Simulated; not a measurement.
Input (CCSD(T)/STO-3G):

Input:
```yaml
crystal:
  periodic: [false, false, false]
  atoms:
    - {symbol: Cd, position_ang: [0.00000000, 0.00000000, 0.00000000]}
    - {symbol: Br, position_ang: [0.00000000, 0.00000000, 2.42492818]}
    - {symbol: Br, position_ang: [-0.00000000, -0.00000000, -2.42492818]}
basis:
  gaussian:
    orbitals: STO-3G
magnetization: {spin_polarized: false}
correlation: {method: ccsd_t, electrons: outside_noble_gas}
```

Output:

```
Functional definition: HF
integrals: 0.04 GiB planned
713 factors; integrals over basis functions are off by at most 5.5e-4 eV
mean field: 0.51 GiB planned
mean field evaluation 1: about -285748.5563 eV, gradient 1.5e1 eV
mean field evaluation 2: about -285748.5656 eV, gradient 1.5e1 eV
mean field evaluation 4: about -285749.8310 eV, gradient 6.0e-1 eV
mean field evaluation 8: about -285749.8315 eV, gradient 2.5e-4 eV
mean field evaluation 16: about -285749.8315 eV, gradient 6.7e-7 eV
mean field -285749.83146021 eV, -10501.1126179703 hartree, gradient 6.7e-7 eV, S^2 0.000000; 0 other end points of the search recorded, 0 dependent functions left out
46 core orbitals not correlated
reference -285749.83146021 eV, -10501.1126179703 hartree; 13, 13 occupied and 4, 4 virtual orbitals, 713 factors
second order -0.60652210 eV of doubles, -0.00000000 eV of singles
coupled cluster: 0.05 GiB planned
cycle   1  -0.70837174 eV  change   -1.0e-1 eV  update   5.0e-2
cycle   2  -0.78717795 eV  change   -7.9e-2 eV  update   2.1e-2
cycle   3  -0.80511183 eV  change   -1.8e-2 eV  update   8.2e-3
cycle   4  -0.80601244 eV  change   -9.0e-4 eV  update   2.6e-3
cycle   5  -0.80646165 eV  change   -4.5e-4 eV  update   6.2e-4
cycle   6  -0.80673484 eV  change   -2.7e-4 eV  update   1.9e-4
cycle   7  -0.80668610 eV  change    4.9e-5 eV  update   5.6e-5
cycle   8  -0.80667417 eV  change    1.2e-5 eV  update   1.4e-5
perturbative correction -0.03351254 eV, -0.0012315630 hartree
Total energy: -285750.67164691 eV, -10501.1434942622 hartree
```
